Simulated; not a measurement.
Values are calculated unless marked as measured or tabulated.
The promethium ion Pm3+, 58 electrons, occupied as [Kr] 4d10 4f4 5s2 5p5 5f1 (not the ground configuration). Code: a radial shooting solver on a logarithmic mesh with Libxc functionals. Model: Dirac Kohn-Sham, exchange-only LDA, spin-unpolarised, spherical densities, finite nucleus; open shells are shared between the two j in proportion to 2j + 1; Fermi nuclear charge, rms radius 4.962 fm.

Normalised radial functions P(r) = r R(r) (large component), r in bohr:

r	5p1/2	4f5/2
0.001527	0.0042	0.0000
0.001792	0.0052	0.0000
0.002087	0.0063	0.0000
0.002429	0.0076	0.0000
0.002851	0.0094	0.0000
0.003319	0.0116	0.0000
0.003864	0.0143	0.0000
0.004534	0.0178	0.0000
0.005278	0.0221	0.0000
0.006145	0.0273	0.0000
0.007211	0.0342	0.0000
0.008395	0.0424	0.0000
0.009773	0.0523	0.0000
0.01147	0.0651	0.0000
0.01335	0.0796	0.0001
0.01554	0.0966	0.0001
0.01824	0.1172	0.0002
0.02123	0.1390	0.0004
0.02472	0.1623	0.0006
0.02901	0.1868	0.0011
0.03377	0.2080	0.0019
0.03932	0.2240	0.0032
0.04614	0.2309	0.0056
0.05371	0.2233	0.0092
0.06253	0.1969	0.0149
0.07338	0.1448	0.0244
0.08542	0.0709	0.0383
0.09945	-0.0237	0.0591
0.1167	-0.1355	0.0911
0.1359	-0.2366	0.1342
0.1582	-0.3105	0.1925
0.1856	-0.3332	0.2730
0.2161	-0.2830	0.3688
0.2515	-0.1578	0.4819
0.2952	0.0384	0.6145
0.3436	0.2460	0.7441
0.4001	0.4185	0.8648
0.4695	0.5002	0.9671
0.5465	0.4425	1.0275
0.6363	0.2491	1.0441
0.7467	-0.0623	1.0131
0.8692	-0.3940	0.9425
1.012	-0.6870	0.8408
1.188	-0.8887	0.7121
1.382	-0.9478	0.5808
1.609	-0.8824	0.4511
1.889	-0.7171	0.3257
2.199	-0.5201	0.2238
2.56	-0.3324	0.1427
3.004	-0.1790	0.0809
3.497	-0.0852	0.0425
4.071	-0.0342	0.0198
4.777	-0.0106	0.0076
5.561	-0.0027	0.0025
6.474	-0.0005	0.0007
7.598	-0.0001	0.0001
8.845	0.0000	0.0000
10.3	0.0000	0.0000
12.08	0.0000	0.0000
14.07	0.0000	0.0000

5p1/2: eigenvalue -56.602 eV, 3 radial nodes at r = 0.0960, 0.287, 0.725 bohr, <r> = 1.53 bohr, 90 % of the charge inside 2.21 bohr. 4f5/2: eigenvalue -37.892 eV, 0 radial nodes, <r> = 0.913 bohr, 90 % of the charge inside 1.54 bohr.

Run time: the run behind this took 0.13 s of wall time on one thread of Arm Neoverse V2. The host was shared with other jobs.
